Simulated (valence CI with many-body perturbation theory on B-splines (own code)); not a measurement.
Cn³¹⁺: electric-dipole lines

Method: valence CI with perturbative core correlation (CI+MBPT): three valence electrons over a frozen Dirac-Fock core [Xe] 4f14 5d10, radial functions for each j: 7 s, 7 p, 7 d, 7 f, 4 g, 2 h, with the one-electron correlation potential Σ1, the two-electron term Σ2, the three-electron term Σ3, Breit, model QED; selected CI, second order for the rest, scaled by the run's own slope (own B-spline code, finite nucleus).

No measured spectrum was set against this ion. As an estimate, large intervals hold to a few tenths of a per cent, small ones and those within an open d or f shell to about a per cent. Excitations out of the core, of the other parity, are not computed and may begin above about 161 eV (a cautious bound); beyond it only levels of the ground parity were kept, without lifetimes. The start configuration was taken from a lighter ion of the sequence.

Lines 1 to 50 of 578 in falling wavelength, among levels below 161.30 eV, chosen from the strongest by gf and those to the six lowest levels. Wavelengths and rates use the calculated energies. Electric multipoles are in the length gauge, E1 and E2 with the static RPA response of the core. Weak lines are less certain than strong ones. Lines between different terms over intervals too small for the method are left out, as are lines whose strength nearly cancels.

Levels are named by their leading jj configuration (3d3/2^4 stands for four electrons in 3d with j = 3/2), which in mixed levels can hold well under half, so a name can repeat and another be missing. Letters in brackets count levels of one name in rising energy.

| λ vac (Å) | Upper | Lower | A (s⁻¹) | S (a.u.) with core polarisation | S without |
| --- | --- | --- | --- | --- | --- |
| 2738 | (5f5/2^2 6s) J=7/2 | (5f5/2^2 5f7/2) J=5/2 [a] | 1.89e+01 | 1.53e-06 | 2.10e-06 |
| 2192 | (5f5/2^2 6s) J=7/2 | (5f5/2^2 5f7/2) J=9/2 [a] | 5.46e+02 | 2.27e-05 | 3.34e-05 |
| 1865 | (5f5/2^2 6s) J=3/2 | (5f5/2^2 5f7/2) J=5/2 [a] | 4.99e+02 | 6.39e-06 | 9.84e-06 |
| 1806 | (5f5/2^2 6s) J=9/2 | (5f5/2^2 5f7/2) J=9/2 [a] | 5.17e+02 | 1.50e-05 | 2.35e-05 |
| 1643 | (5f5/2^2 6s) J=5/2 | (5f5/2^2 5f7/2) J=5/2 [a] | 8.15e+03 | 1.07e-04 | 1.57e-04 |
| 1421 | (5f5/2^2 6s) J=9/2 | (5f5/2^2 5f7/2) J=11/2 [a] | 1.51e+02 | 2.13e-06 | 2.83e-06 |
| 1263 | (5f5/2^2 6s) J=7/2 | (5f5/2^3) J=5/2 | 8.44e+01 | 6.72e-07 | 7.06e-07 |
| 1039 | (5f5/2^2 6s) J=3/2 | (5f5/2^3) J=5/2 | 7.85e+04 | 1.74e-04 | 2.55e-04 |
| 966.4 | (5f5/2^2 6s) J=5/2 | (5f5/2^3) J=5/2 | 1.12e+04 | 2.98e-05 | 4.69e-05 |
| 878.1 | (5f5/2^2 6s) J=3/2 | (5f5/2^3) J=3/2 | 1.43e+05 | 1.91e-04 | 2.84e-04 |
| 876.1 | (5f5/2 5f7/2 6s) J=7/2 [a] | (5f5/2^2 5f7/2) J=5/2 [a] | 3.52e+04 | 9.34e-05 | 1.38e-04 |
| 849.9 | (5f5/2 5f7/2 6s) J=11/2 [a] | (5f5/2^2 5f7/2) J=9/2 [a] | 3.77e+03 | 1.37e-05 | 1.94e-05 |
| 829.9 | (5f5/2 5f7/2 6s) J=9/2 [a] | (5f5/2^2 5f7/2) J=9/2 [a] | 2.43e+01 | 6.86e-08 | 1.63e-07 |
| 825.7 | (5f5/2^2 6s) J=5/2 | (5f5/2^3) J=3/2 | 3.76e+05 | 6.27e-04 | 9.39e-04 |
| 811.8 | (5f5/2 5f7/2 6s) J=5/2 [a] | (5f5/2^2 5f7/2) J=5/2 [a] | 2.70e+04 | 4.28e-05 | 6.16e-05 |
| 811.4 | (5f5/2 5f7/2 6s) J=7/2 [a] | (5f5/2^2 5f7/2) J=9/2 [a] | 2.32e+04 | 4.89e-05 | 7.35e-05 |
| 809.8 | (5f5/2^2 6s) J=7/2 | (5f5/2^3) J=9/2 | 1.33e+04 | 2.79e-05 | 4.10e-05 |
| 785.1 | (5f5/2 5f7/2 6s) J=7/2 [b] | (5f5/2^2 5f7/2) J=5/2 [a] | 4.52e+04 | 8.63e-05 | 1.29e-04 |
| 760.9 | (5f5/2 5f7/2 6s) J=9/2 [b] | (5f5/2^2 5f7/2) J=9/2 [a] | 7.22e+04 | 1.57e-04 | 2.32e-04 |
| 753.7 | (5f5/2 5f7/2 6s) J=11/2 [a] | (5f5/2^2 5f7/2) J=11/2 [a] | 2.30e+04 | 5.84e-05 | 8.67e-05 |
| 750.5 | (5f5/2^2 6s) J=9/2 | (5f5/2^3) J=9/2 | 5.45e+04 | 1.14e-04 | 1.70e-04 |
| 738.0 | (5f5/2 5f7/2 6s) J=9/2 [a] | (5f5/2^2 5f7/2) J=11/2 [a] | 3.72e+04 | 7.37e-05 | 1.09e-04 |
| 732.7 | (5f5/2 5f7/2 6s) J=7/2 [b] | (5f5/2^2 5f7/2) J=9/2 [a] | 1.71e+05 | 2.65e-04 | 3.97e-04 |
| 702.0 | (5f5/2 5f7/2 6s) J=3/2 [a] | (5f5/2^2 5f7/2) J=5/2 [a] | 5.35e+03 | 3.65e-06 | 5.34e-06 |
| 701.8 | (5f5/2 5f7/2 6s) J=5/2 [b] | (5f5/2^2 5f7/2) J=5/2 [a] | 9.64e+03 | 9.87e-06 | 1.47e-05 |
| 682.9 | (5f5/2 5f7/2 6s) J=9/2 [b] | (5f5/2^2 5f7/2) J=11/2 [a] | 2.11e+03 | 3.32e-06 | 5.07e-06 |
| 647.0 | (5f5/2 5f7/2 6s) J=3/2 [b] | (5f5/2^2 5f7/2) J=5/2 [a] | 2.45e+04 | 1.31e-05 | 1.84e-05 |
| 642.2 | (5f5/2 5f7/2 6s) J=11/2 [b] | (5f5/2^2 5f7/2) J=9/2 [a] | 9.56e+03 | 1.50e-05 | 2.44e-05 |
| 637.9 | (5f5/2 5f7/2 6s) J=7/2 [a] | (5f5/2^3) J=5/2 | 3.36e+01 | 3.45e-08 | 4.50e-08 |
| 616.5 | (5f5/2^2 6s) J=1/2 | (5f5/2^3) J=3/2 | 5.44e+04 | 1.26e-05 | 1.73e-05 |
| 614.6 | (5f5/2 5f7/2 6s) J=13/2 | (5f5/2^2 5f7/2) J=11/2 [a] | 1.35e+04 | 2.16e-05 | 3.34e-05 |
| 603.2 | (5f5/2 5f7/2 6s) J=5/2 [a] | (5f5/2^3) J=5/2 | 8.56e+03 | 5.56e-06 | 8.98e-06 |
| 588.2 | (5f5/2 5f7/2 6s) J=7/2 [b] | (5f5/2^3) J=5/2 | 4.26e+04 | 3.43e-05 | 5.27e-05 |
| 585.7 | (5f5/2 5f7/2 6s) J=11/2 [b] | (5f5/2^2 5f7/2) J=11/2 [a] | 1.84e+04 | 2.19e-05 | 3.37e-05 |
| 545.2 | (5f5/2 5f7/2 6s) J=5/2 [a] | (5f5/2^3) J=3/2 | 1.63e+05 | 7.85e-05 | 1.20e-04 |
| 540.4 | (5f5/2 5f7/2 6s) J=3/2 [a] | (5f5/2^3) J=5/2 | 2.35e+05 | 7.32e-05 | 1.09e-04 |
| 540.2 | (5f5/2 5f7/2 6s) J=5/2 [b] | (5f5/2^3) J=5/2 | 4.49e+04 | 2.10e-05 | 3.04e-05 |
| 511.4 | (5f5/2 5f7/2 6s) J=11/2 [a] | (5f5/2^3) J=9/2 | 8.70e+03 | 6.90e-06 | 1.02e-05 |
| 507.2 | (5f5/2 5f7/2 6s) J=3/2 [b] | (5f5/2^3) J=5/2 | 3.44e+05 | 8.85e-05 | 1.32e-04 |
| 504.1 | (5f5/2 5f7/2 6s) J=9/2 [a] | (5f5/2^3) J=9/2 | 3.92e+03 | 2.48e-06 | 3.87e-06 |
| 502.7 | (5f7/2^2 6s) J=9/2 | (5f5/2^2 5f7/2) J=9/2 [a] | 1.28e+05 | 8.06e-05 | 1.21e-04 |
| 497.4 | (5f7/2^2 6s) J=7/2 | (5f5/2^2 5f7/2) J=5/2 [a] | 2.33e+04 | 1.13e-05 | 1.79e-05 |
| 497.3 | (5f5/2 5f7/2 6s) J=7/2 [a] | (5f5/2^3) J=9/2 | 1.09e+05 | 5.30e-05 | 7.88e-05 |
| 493.4 | (5f5/2 5f7/2 6s) J=3/2 [a] | (5f5/2^3) J=3/2 | 1.84e+04 | 4.36e-06 | 6.92e-06 |
| 493.3 | (5f5/2 5f7/2 6s) J=5/2 [b] | (5f5/2^3) J=3/2 | 2.18e+03 | 7.73e-07 | 9.16e-07 |
| 477.8 | (5f5/2 5f7/2 6s) J=9/2 [b] | (5f5/2^3) J=9/2 | 3.67e+05 | 1.98e-04 | 2.96e-04 |
| 476.7 | (5f7/2^2 6s) J=11/2 | (5f5/2^2 5f7/2) J=9/2 [a] | 4.27e+03 | 2.74e-06 | 4.58e-06 |
| 475.9 | (5f7/2^2 6s) J=7/2 | (5f5/2^2 5f7/2) J=9/2 [a] | 4.52e+05 | 1.92e-04 | 2.84e-04 |
| 469.2 | (5f7/2^2 6s) J=13/2 | (5f5/2^2 5f7/2) J=11/2 [a] | 4.41e+02 | 3.15e-07 | 3.60e-07 |
| 467.5 | (5f7/2^2 6s) J=9/2 | (5f5/2^2 5f7/2) J=11/2 [a] | 1.16e+04 | 5.85e-06 | 8.48e-06 |

Run time: the run behind this took 95 s of wall time on one thread of Intel Xeon at 2.3 GHz. The host was shared, so the time is rough.
